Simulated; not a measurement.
Question: All-electron atom: Ac in [Rn] 5f1 7s2 (not the ground configuration). Method: scalar-relativistic Kohn-Sham, r2SCAN, spin-polarised, spherical densities, finite nucleus; open shells are filled with parallel spins first (spin-orbit coupling, left out, can overturn this in heavy ions); meta-GGA in the generalised Kohn-Sham scheme; Fermi nuclear charge, rms radius 5.6697 fm; computed with a radial shooting solver on a logarithmic mesh with Libxc functionals. Some entries of the table are withheld. Estimate them.

| orbital | occ. | eigenvalue (Ry) | <r^2> (bohr^2) |
|---|---|---|---|
| 1s down | 1 | -7872.698 | 0.0002873 |
| 1s up | 1 | -7872.698 | 0.0002873 |
| 2s down | 1 | -1455.969 | 0.004310 |
| 2s up | 1 | -1455.969 | 0.004310 |
| 2p down | 3 | -1223.072 | 0.003792 |
| 2p up | 3 | -1223.072 | 0.003792 |
| 3s up | 1 | -364.0898 | 0.02757 |
| 3s down | 1 | -364.0868 | 0.02757 |
| 3p up | 3 | -298.6130 | 0.02924 |
| 3p down | 3 | -298.6099 | 0.02924 |
| 3d up | 5 | -238.6138 | 0.02433 |
| 3d down | 5 | -238.6116 | 0.02433 |
| 4s up | 1 | -91.05580 | 0.1286 |
| 4s down | 1 | -91.05420 | 0.1286 |
| 4p up | 3 | -69.55698 | 0.1488 |
| 4p down | 3 | -69.55582 | 0.1488 |
| 4d up | 5 | -46.76735 | 0.1638 |
| 4d down | 5 | -46.76604 | 0.1638 |
| 4f up | 7 | -22.29100 | 0.1689 |
| 4f down | 7 | -22.28838 | 0.1689 |
| 5s up | 1 | -19.57923 | 0.5734 |
| 5s down | 1 | -19.57024 | 0.5731 |
| 5p up | 3 | -13.10913 | 0.7292 |
| 5p down | 3 | -13.09526 | 0.7286 |
| 5d up | 5 | -5.99405 | 1.056 |
| 5d down | 5 | -5.97317 | 1.055 |
| 6s up | 1 | -3.09165 | 2.924 |
| 6s down | 1 | -3.06600 | 2.932 |
| 6p up | 3 | -1.58244 | 4.471 |
| 6p down | 3 | -1.55893 | 4.489 |
| 7s up | 1 | (1) | 21.12 |
| 7s down | 1 | (2) | 21.67 |
| 5f up | 1 | -0.01369 | 280.0 |

Answer: 
(1) 7s up eigenvalue (Ry): -0.36459
(2) 7s down eigenvalue (Ry): -0.35709

Time and hardware: the calculation behind this took 4.7 s (wall time) on one thread (processor not recorded).
